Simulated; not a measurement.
The numbers below are computed, except where a source is named.
Fr LXIX, 19 electrons, occupied as [Ar] 3d1 (the NIST ground configuration).

Code: a radial shooting solver on a logarithmic mesh with Libxc functionals. Model: scalar-relativistic Kohn-Sham, r2SCAN, spin-polarised, spherical densities, finite nucleus; open shells are filled with parallel spins first (spin-orbit coupling, left out, can overturn this in heavy ions); meta-GGA in the generalised Kohn-Sham scheme; Fermi nuclear charge, rms radius 5.6951 fm.

Energy parts (hartree):
part                       energy
total                 -18981.4358
kinetic                22523.1234
electron-nucleus      -43227.1649
Hartree                 1948.2932
exchange-correlation    -225.6875

Orbitals (lengths in bohr, moments of r in powers of bohr; r(90%) holds 90 % of the orbital's charge):
| orbital | occ. | eigenvalue (hartree) | <r> | r(90%) | <r^4> | <r^2> |
|---|---|---|---|---|---|---|
| 1s up | 1 | -3930.019 | 0.01480 | 0.0273 | 2.624e-07 | 0.0003056 |
| 1s down | 1 | -3930.018 | 0.01480 | 0.0273 | 2.624e-07 | 0.0003056 |
| 2s up | 1 | -880.4235 | 0.06175 | 0.0961 | 0.00003550 | 0.004526 |
| 2s down | 1 | -880.0782 | 0.06173 | 0.0961 | 0.00003546 | 0.004523 |
| 2p up | 3 | -775.6529 | 0.05665 | 0.0924 | 0.00003033 | 0.003921 |
| 2p down | 3 | -775.3668 | 0.05662 | 0.0923 | 0.00003028 | 0.003917 |
| 3s up | 1 | -342.7543 | 0.1518 | 0.221 | 0.001019 | 0.02630 |
| 3s down | 1 | -342.3536 | 0.1519 | 0.221 | 0.001021 | 0.02633 |
| 3p up | 3 | -312.3344 | 0.1522 | 0.226 | 0.001092 | 0.02680 |
| 3p down | 3 | -311.9322 | 0.1523 | 0.226 | 0.001095 | 0.02684 |
| 3d up | 1 | -288.5100 | 0.1356 | 0.207 | 0.0007463 | 0.02122 |
| 3d down | 0 | -287.9787 | 0.1358 | 0.207 | 0.0007492 | 0.02126 |

The highest occupied level is 3d up at -7850.8 eV. The electron density at the nucleus is 4.44e+06 e/bohr^3 (large components only). For comparison, the ionisation energy in NIST's Atomic Spectra Database is 8020 eV (theoretical). In exact Kohn-Sham theory the highest level is minus the ionisation energy, but local and semilocal functionals leave it too shallow, through self-interaction and a potential that decays too fast; potentials with the right tail come closer. The density falls to 0.001 e/bohr^3 at r = 0.49 bohr. Summed over all electrons, <r^2> = 0.2679 bohr^2, which gives a Langevin (diamagnetic) susceptibility term of -0.212 x 10^-6 cm^3/mol.

Cost: the run behind this took 0.12 s (wall time) on one thread (processor not recorded).
